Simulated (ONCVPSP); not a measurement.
# What one change does to a pseudopotential (Pu (Z = 94), ONCV)

Pu (Z = 94), optimised norm-conserving Vanderbilt (ONCV), made with ONCVPSP 4.0.1 (PBE, scalar-relativistic). Core [Xe] 4f14 5d10 6s2, reference 5f6 6p6 7s2. Waves: 7s: rc 3.70 bohr, ncon 4, nbas 8, qcut 1.5 1/bohr, 2 projectors, debl 3.9 Ha; 6p: rc 1.90 bohr, ncon 4, nbas 8, qcut 3.7 1/bohr, 1 projector; d scattering state at 0.23 Ha: rc 3.70 bohr, ncon 4, nbas 7, qcut 2.9 1/bohr, 2 projectors, debl 2 Ha; 5f: rc 1.20 bohr, ncon 4, nbas 8, qcut 10.1 1/bohr, 1 projector. Local part: polynomial inside 1.00 bohr (lpopt 3, dvloc0 0 Ha). Core correction: polynomial model core, fcfact 0.15.

In the d channel the program set the typed energies aside and used -0.048, 1.952 Ha.

Change: local potential polynomial inside 1.15 bohr (lpopt 5, dvloc0 4 Ha).

Cutoffs: the cutoffs (Ha) at which the residual kinetic energy of the hardest occupied pseudo-wave falls to 1 and 0.1 mHa per electron; they do not see the model core or the augmentation charge, which bear on the density cutoff. Errors are all-electron minus pseudo energies relative to the spin-unpolarised reference configuration.

Predict the effect on cutoff, ghosts and configuration errors.

The potential gets neither clearly harder nor softer (67 Ha and 175 Ha → 67 Ha and 175 Ha); the bound ghosts move from d, p, s to p, s; the lowest positive-energy flag moves from s at 126.5 eV to d at 17.4 eV; of the 3 tests that both files solve, the error grows in 0 and shrinks in 2 by more than 15 % and 0.3 meV (median size 51.4 → 1.6 meV); the range in which the p phases agree widens (upper end 2.1 → 3.2). In the separable form a ghost depends on how the local part lies against the semilocal potential of the channel, so the choice of the local part can create or remove one.

| quantity | base | changed |
| --- | --- | --- |
| cutoff, loose | 67 Ha | 67 Ha |
| cutoff, tight | 175 Ha | 175 Ha |
| bound ghosts | s, p, d | s, p |
| GHOST(+) flags under 300 eV | s at 126.5 eV | d at 17.4 eV |
| tests with a reliable result | 3 of 4 | 3 of 4 |
| error for 5f6 6p6 7s1, meV [ΔE 6.33 eV] | -68 | +1.6 |
| error for 5f6 6p6 7s0, meV [ΔE 18.05 eV] | -51 | -56 |
| error for 5f6 6p6 7s1.5, meV [ΔE 2.53 eV] | -22 | +1.0 |
| s: phases at 3.75 bohr within 0.05 rad from the reference energy up to (Ha; the scan ends near 5) | 0.0 | 0.1 |
| p: phases at 1.93 bohr within 0.05 rad from the reference energy up to (Ha; the scan ends near 5) | 2.1 | 3.2 |
| d: phases at 3.75 bohr within 0.05 rad from the reference energy up to (Ha; the scan ends near 5) | n/a | n/a |
| f: phases at 1.22 bohr within 0.05 rad from the reference energy up to (Ha; the scan ends near 5) | to the end of the scan | to the end of the scan |
| rms error of d²Exc/dni dnj with the model core, mHa | 3.10 | 3.10 |

 A true bound ghost makes a file unfit for plane-wave use even where its test errors are small: the radial tests pick states by their node count and pass the ghost by.

The phases are scanned on a grid, which can step over a narrow ghost, so a range of agreement may be shorter than given.

Time and hardware: of two timed runs behind this, the shorter took 4.1 s of wall time and the longer 4.2 s, on one thread (processor not recorded).
